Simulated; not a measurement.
Reactions of BBrFHO, SMILES `OB(F)Br`.

Isolated molecules relaxed with PBE0-D4/def2-TZVP; ΔE leaves out vibrations. CCSD(T)/CBS is the MP2 limit (def2-TZVPP, def2-QZVPP) plus CCSD(T) − MP2 in def2-TZVPP, frozen cores. This one scheme is used for every species, atoms too. Open shells (•) are unrestricted, without spin–orbit coupling. Spin–orbit coupling would lower the free atoms: a little for F. For Br, Ga outer-core shells are correlated without core-valence functions, so the limit isn't a true one: a few kJ/mol of doubt a bond, and 10 to 20 or more in all where bonds break to atoms. Scalar relativity is left out up to krypton. One conformer a species, not always the lowest.

| reaction | CCSD/CBS(def2) (kcal/mol) | CCSD(T)/CBS(def2) (kcal/mol) |
| --- | --- | --- |
| `OB(F)Br` + `CC(C)[O][GaH][Cl]` → `CC(C)OB(O)F` + `[Cl][GaH][Br]` | -30.7 | -29.3 |
| `OB(F)Br` + `CS[Si]O` → `CSB(O)F` + `O[Si]Br` | -7.3 | -6.8 |
| `OB(F)Br` + HBr → `FB(Br)Br` + H₂O | 16.1 | 15.4 |
| `OB(F)Br` → `O[B]Br`• + F• | 167.5 | 169.7 |
| `OB(F)Br` + dimethylamine → `CN(C)B(O)Br` + H–F | 2.7 | 1.6 |
| `OB(F)Br` + silanol → `OB(Br)O[SiH3]` + H–F | 0.3 | -0.1 |
| `OB(F)Br` + BH₃ → `BB(O)Br` + H–F | 33.2 | 32.4 |
| `OB(F)Br` + HCl → `FB(Cl)Br` + H₂O | 14.0 | 13.4 |
| `OB(F)Br` + H₂O → `OB(O)Br` + H–F | 2.4 | 2.2 |
| `OB(F)Br` + acetylene → `C#CB(O)F` + HBr | 6.8 | 6.8 |

Largest T1 diagnostic: 0.014, for `CS[Si]O`.

Wall times of runs on species here: PBE0-D4/def2-TZVP vibrational analysis (19 runs), 0.8 s to 3 min each. They ran on 2 to 4 threads of various AMD EPYC, Arm Neoverse and Intel Xeon processors (where recorded), plus one NVIDIA H100 GPU for one of the runs. Some shared hosts and GPUs; development build.
